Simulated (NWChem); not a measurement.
```json
[
 {"": "A", "SMILES": "[F][Bi]([F])[F]", "formula": "BiF3", "geometry optimised at": "PBE-D3(BJ)/def2-SVP"},
 {"": "B", "SMILES": "[SiH2]([SiH2]N)N", "formula": "Si2N2H8", "geometry optimised at": "PBE0/def2-SVP"},
 {"": "C", "SMILES": "[OH][Zr]([OH])([Cl])[Cl]", "formula": "ZrH2O2Cl2", "geometry optimised at": "PBE0/def2-SVP"},
 {"": "D", "SMILES": "FC(Cl)(Cl)C", "formula": "C2H3Cl2F", "geometry optimised at": "PBE0/def2-SVP"}
]
```

Question: Rank by dipole moment, lowest first, as NWChem gives it at B3LYP/def2-SVP; def2 core potentials past Kr. Flexible species stand in one conformer each, which need not be the lowest.

Answer: D (1.85 D), B (2.12 D), C (3.97 D), A (5.10 D)
